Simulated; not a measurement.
All-electron atom: Hg I in [Hg] (the NIST ground configuration). All-electron calculation, Dirac Kohn-Sham, PBE, spin-unpolarised, spherical densities, finite nucleus; Fermi nuclear charge, rms radius 5.4648 fm. Program: a radial shooting solver on a logarithmic mesh with Libxc functionals.

Unscreened Slater integrals over Kohn-Sham orbitals (hartree). Large and small components are both included. Empty in this configuration: 6p1/2.

integral            value
F0(6s1/2,6s1/2)   0.33534
F0(6s1/2,5d5/2)   0.40231
G2(6s1/2,5d5/2)  0.096045
F0(6s1/2,5d3/2)   0.40589
G2(6s1/2,5d3/2)  0.087036
F0(6s1/2,5p3/2)   0.42349
G1(6s1/2,5p3/2)  0.030086
F0(6s1/2,6p1/2)   0.26643
G1(6s1/2,6p1/2)   0.15588
F0(5d5/2,5d5/2)   0.59545
F2(5d5/2,5d5/2)   0.30250
F4(5d5/2,5d5/2)   0.19854
F0(5d5/2,5d3/2)   0.60890
F2(5d5/2,5d3/2)   0.30974
G2(5d5/2,5d3/2)   0.30924
G4(5d5/2,5d3/2)   0.20331
F0(5d5/2,5p3/2)   0.68807
F2(5d5/2,5p3/2)   0.33604
G1(5d5/2,5p3/2)   0.40551
G3(5d5/2,5p3/2)   0.25005
F0(5d5/2,6p1/2)   0.29441
G3(5d5/2,6p1/2)  0.033470
F0(5d3/2,5d3/2)   0.62327
F2(5d3/2,5d3/2)   0.31822
F0(5d3/2,5p3/2)   0.70887
F2(5d3/2,5p3/2)   0.35296
G1(5d3/2,5p3/2)   0.43394
G3(5d3/2,5p3/2)   0.26779
F0(5d3/2,6p1/2)   0.29580
G1(5d3/2,6p1/2)  0.040535
F0(5p3/2,5p3/2)   0.84144
F2(5p3/2,5p3/2)   0.45261
F0(5p3/2,6p1/2)   0.30241
G2(5p3/2,6p1/2)  0.010189
F0(6p1/2,6p1/2)   0.22737

Time and hardware: the run behind this took 0.24 s of wall time on one thread (processor not recorded).
